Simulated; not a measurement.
Task: U14+, configuration [Xe] 4f14 5d10. Method: scalar-relativistic Kohn-Sham, r2SCAN, spin-unpolarised, spherical densities, finite nucleus; meta-GGA in the generalised Kohn-Sham scheme; Fermi nuclear charge, rms radius 5.8571 fm; computed with a radial shooting solver on a logarithmic mesh with Libxc functionals. Some entries of the table are withheld. Estimate them.

| orbital | occ. | eigenvalue (hartree) | <1/r> (bohr^-1) | <r^2> (bohr^2) |
|---|---|---|---|---|
| 1s | 2 | -4273.303 | 122.6 | 0.0002620 |
| 2s | 2 | -807.2589 | 28.91 | 0.003912 |
| 2p | 6 | -672.4460 | 24.15 | (1) |
| 3s | 2 | -210.6725 | 10.67 | 0.02502 |
| 3p | 6 | -173.1037 | (2) | 0.02683 |
| 3d | 10 | -140.3329 | 8.646 | 0.02237 |
| 4s | 2 | -60.20666 | 4.653 | 0.1154 |
| 4p | 6 | -47.87603 | (3) | 0.1344 |
| 4d | 10 | (4) | 3.705 | 0.1468 |
| 4f | 14 | -22.15265 | 3.361 | 0.1461 |
| 5s | 2 | -19.68932 | 2.104 | 0.4908 |
| 5p | 6 | -15.82017 | 1.836 | 0.6102 |
| 5d | 10 | -11.61586 | 1.570 | (5) |

Result: 
(1) 2p <r^2> (bohr^2): 0.003497
(2) 3p <1/r> (bohr^-1): 9.329
(3) 4p <1/r> (bohr^-1): 4.102
(4) 4d eigenvalue (hartree): -35.37266
(5) 5d <r^2> (bohr^2): 0.7950

The calculation behind this needed 0.12 s of wall time on one thread (processor not recorded).
